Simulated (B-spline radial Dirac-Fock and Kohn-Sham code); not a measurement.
Po⁴⁺: photoemission with 5440 eV photons

System: Po⁴⁺ in the configuration 1s2 2s2 2p6 3s2 3p6 3d10 4s2 4p6 4d10 4f14 5s2 5p6 5d10 6s2.

The computed values come from a radial atomic solver: a relativistic central-field model (Hartree-Slater potential of the initial state, Latter tail, multipole expansion of the photon field, Dirac-Fock thresholds). The asymmetry parameter β is from the dipole term alone. Kinetic energies are from the vacuum level.

The last column is dσ/dΩ = σ/(4π) · [1 − (β/2) P₂(cos θ)] at θ = 0° from the beam of unpolarised light.

| subshell | electrons | binding (eV) | kinetic (eV) | σ (kb) | β | dσ/dΩ (kb/sr) |
| --- | --- | --- | --- | --- | --- | --- |
| M1 (3s) | 2 | 4212.6 | 1227.4 | 12.5 | 1.86 | 0.0706 |
| M2 (3p1/2) | 2 | 3900.7 | 1539.3 | 18.5 | 1.45 | 0.404 |
| M3 (3p3/2) | 4 | 3349.7 | 2090.3 | 40.2 | 1.53 | 0.747 |
| M4 (3d3/2) | 4 | 2846.5 | 2593.5 | 43.8 | 1.23 | 1.35 |
| M5 (3d5/2) | 6 | 2732.0 | 2708.0 | 59.0 | 1.22 | 1.82 |
| N1 (4s) | 2 | 1046.2 | 4393.8 | 4.02 | 1.89 | 0.0180 |
| N2 (4p1/2) | 2 | 909.6 | 4530.4 | 5.09 | 1.69 | 0.0636 |
| N3 (4p3/2) | 4 | 771.9 | 4668.1 | 9.98 | 1.74 | 0.103 |
| N4 (4d3/2) | 4 | 550.4 | 4889.6 | 8.00 | 1.40 | 0.192 |
| N5 (4d5/2) | 6 | 524.7 | 4915.3 | 10.7 | 1.31 | 0.295 |
| N6 (4f5/2) | 6 | 234.2 | 5205.8 | 1.95 | 0.94 | 0.0823 |
| N7 (4f7/2) | 8 | 228.4 | 5211.6 | 2.40 | 0.91 | 0.104 |
| O1 (5s) | 2 | 233.9 | 5206.1 | 0.942 | 1.89 | 0.00405 |
| O2 (5p1/2) | 2 | 183.8 | 5256.2 | 1.06 | 1.71 | 0.0123 |
| O3 (5p3/2) | 4 | 156.8 | 5283.2 | 1.99 | 1.76 | 0.0187 |
| O4 (5d3/2) | 4 | 83.32 | 5356.7 | 1.14 | 1.41 | 0.0266 |
| O5 (5d5/2) | 6 | 79.86 | 5360.1 | 1.50 | 1.31 | 0.0411 |
| P1 (6s) | 2 | 56.60 | 5383.4 | 0.169 | 1.89 | 0.000721 |

Branching ratios of the spin-orbit partners (statistical value in brackets): 3p 2.17 (2.00), 3d 1.35 (1.50), 4p 1.96 (2.00), 4d 1.34 (1.50), 4f 1.23 (1.33), 5p 1.87 (2.00), 5d 1.32 (1.50).

Run: 5.2 s of CPU time on 1 thread of Intel(R) Xeon(R) Platinum 8375C CPU @ 2.90GHz (shared host), peak memory 0.50 GiB.
